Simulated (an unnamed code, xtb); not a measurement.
Species: Be2H2, charge 0, multiplicity 1. SMILES: [BeH][BeH]

Atoms: H1, Be2, Be3, H4. Bonds: H1-Be2, Be2-Be3, Be3-H4.

Optimised bond lengths (Å) and angles (degrees) at several levels: GFN2-xTB with xtb; HF/def2-TZVP with the unnamed code; SVWN5/def2-TZVP with the unnamed code; B3LYP-D3(BJ)/def2-TZVP with the unnamed code; PBE0/def2-TZVP with the unnamed code; wB97X-V/def2-TZVP with the unnamed code; MP2/def2-TZVP with the unnamed code.

| coordinate | GFN2-xTB | HF/def2-TZVP | SVWN5/def2-TZVP | B3LYP-D3(BJ)/def2-TZVP | PBE0/def2-TZVP | wB97X-V/def2-TZVP | MP2/def2-TZVP |
|---|---|---|---|---|---|---|---|
| H1-Be2 | 1.340 | 1.344 | 1.357 | 1.339 | 1.348 | 1.347 | 1.342 |
| Be2-Be3 | 1.984 | 2.127 | 2.099 | 2.092 | 2.105 | 2.107 | 2.122 |
| Be3-H4 | 1.340 | 1.344 | 1.357 | 1.339 | 1.348 | 1.347 | 1.342 |
| H1-Be2-Be3 | 146.3 | 180.0 | 180.0 | 180.0 | 180.0 | 180.0 | 180.0 |
| Be2-Be3-H4 | 146.2 | 180.0 | 180.0 | 180.0 | 180.0 | 180.0 | 180.0 |
